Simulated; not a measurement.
Cl$_{2}$Sr, triplet, at a GFN2-xTB geometry (such geometries of metal compounds can be far from the true shape) (a higher spin typed on purpose: for a closed-shell molecule this is an excited state) (core potentials on Sr). Base run: PBE/def2-SVP.

Here is a job for the program.
Input:
```yaml
crystal:
  periodic: [false, false, false]
  atoms:
    - {symbol: Sr, position_ang: [0.50354995, -0.98029751, 0.16357802]}
    - {symbol: Cl, position_ang: [0.31464289, 1.39392006, -1.09624314]}
    - {symbol: Cl, position_ang: [-1.44022513, 0.79733320, 0.73059816]}
basis:
  gaussian:
    orbitals: def2-SVP
hamiltonian:
  xc: pbe
magnetization: {spin_polarized: true, initial_magnetization: 2}
```

The base run was repeated with changes; each row names its change, and settings that it needs were set with it.

```tsv
change	ΔE vs base (eV)	<S^2>
base	0.00	2.001
charge = 0; multiplicity = 5; reference = restricted open-shell	6.80	6.000
charge = 2; multiplicity = 3	…	…
charge = 1; multiplicity = 4	10.32	3.752
reference = restricted open-shell	0.02	2.000
charge = 1; multiplicity = 2	5.43	0.752
charge = 0; multiplicity = 7	…	…
charge = 1; multiplicity = 4; reference = restricted open-shell	10.34	3.750
charge = 1; multiplicity = 2; reference = restricted open-shell	5.45	0.750
charge = 2; multiplicity = 3; reference = restricted open-shell	…	2.000
charge = 0; multiplicity = 5	6.77	6.002
charge = 0; multiplicity = 1	-1.14	0.000
charge = -1; multiplicity = 2	…	…
```

Complete the blanks.


- charge = 2; multiplicity = 3, ΔE vs base (eV): 20.18
- charge = 2; multiplicity = 3, <S^2>: 2.003
- charge = 0; multiplicity = 7, ΔE vs base (eV): 16.28
- charge = 0; multiplicity = 7, <S^2>: 12.001
- charge = 2; multiplicity = 3; reference = restricted open-shell, ΔE vs base (eV): 20.21
- charge = -1; multiplicity = 2, ΔE vs base (eV): -2.62
- charge = -1; multiplicity = 2, <S^2>: 0.751

All states are at the same geometry, so the differences are vertical. Another spin state of an ion may lie lower. Anions depend strongly on diffuse functions, and one that lies above the neutral species isn't bound at this level. A row whose <S^2> is well above S(S+1) is a mixture of spin states.
